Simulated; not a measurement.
Gas-phase electronic energies from the program, PBE0-D4/def2-TZVP geometries. CBS: MP2 limit from def2 TZ/QZ plus the TZ coupled-cluster correction, frozen cores. Functionals use def2-TZVPP. B3LYP here is the variant with VWN-RPA as its local correlation; programs differ in this. Open shells (•) are unrestricted, without spin–orbit coupling. For Ge outer-core shells are correlated without core-valence functions, which leaves a few kJ/mol of doubt a bond. Scalar relativity is left out up to krypton. One conformer a species, not always the lowest.

Consider the homolysis of the C–Ge bond: `C[C](=O)[GeH2][F]` → `C[C]=O`• + `[F][GeH2]`•.

```tsv
level	ΔE (kcal/mol)
PBE0-D4	65.5
B3LYP	60.2
RPA@PBE/def2-TZVPP	63.8
HF/def2-SVP	47.5
```

(1) What does CCSD(T)/CBS give? (Estimate.)

Largest T1 diagnostic among the species: 0.019.

Results:

(1) Computed: +70.0 kcal/mol. The listed levels differ from it by -4.5, -9.8, -6.2, -22.5 kcal/mol.

The D4 term adds +3.3 kcal/mol with B3LYP and +1.8 kcal/mol with PBE0; it sums over pairs of atoms, weighted by their polarisabilities, and B3LYP, whose exchange is more repulsive, gets the larger term. At CCSD(T), def2-SVP lies −5.1 kcal/mol from the extrapolated value and def2-TZVPP −2.4 kcal/mol: correlation converges slowly with the basis, and small sets miss more of it in the bonded molecule than in its fragments.

CCSD(T)/CBS has its own doubt, a few kJ/mol and more with outer-core shells, so smaller differences from it don't rank the levels.

Wall-clock times of runs on species here (4 to 10 atoms): PBE0-D4/def2-TZVPP single point (3 runs), 1.4 to 3.2 s each; CCSD(T)/def2-SVP single point (3 runs), 1.5 to 10 s each; CCSD(T)/def2-TZVPP single point (3 runs), 8.5 s to 4 min each; PBE0-D4/def2-TZVP vibrational analysis (3 runs), 15 s to 2.6 min each. They ran on 2 to 4 threads of Arm Neoverse V1 (where recorded). Some hosts were shared with other jobs. The program was a development build.
